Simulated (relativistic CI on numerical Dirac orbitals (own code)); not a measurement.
Computed by Dirac-Coulomb-Breit CI, separate exchange-only KLI orbitals for each configuration, a model potential for QED, unscaled Slater integrals (own radial code, finite nucleus).

The strongest absorption lines from the ground level of an ion, among the configurations computed and to levels below about 2800 eV (vacuum wavelength in nm, gf): 0.64524 (0.87), 1.5808 (0.85), 1.6001 (1.2), 1.6120 (0.36), 1.6820 (0.0031), 1.7080 (0.0089), 1.7599 (0.0052), 2.9035 (0.018).

(1) Which ion is it?
A. Db84+
B. Es76+
C. Es80+
D. Es78+

Results:

(1) D. Es78+ has 21 electrons and the ground level 3s2 3p6 3d3 2D_3/2; the strongest line goes to 3s2 3p5 3d4 2F°_5/2. The pattern of lines fixes the number of electrons, and along that sequence the line energies rise steadily with the charge (about as its square where n changes within one kind of shell, about linearly where n is kept but much faster in heavy ions where fine structure, which grows about as Z⁴, sets the gap, and irregularly where shells cross), which fixes Z. Configurations outside the model, such as inner-shell arrays, can give stronger lines. At this charge energies of transitions that change n are usually good to better than 1 %, and those within a shell (Δn = 0) to a few per cent.

LS names give the leading component of a level, which can be under half, so a name can repeat, a term be missing and a line seem to break the LS rules.

The calculation behind this took 1.1 s of wall time on one thread of Intel Xeon 6975P-C (Granite Rapids). The host was shared with other jobs.
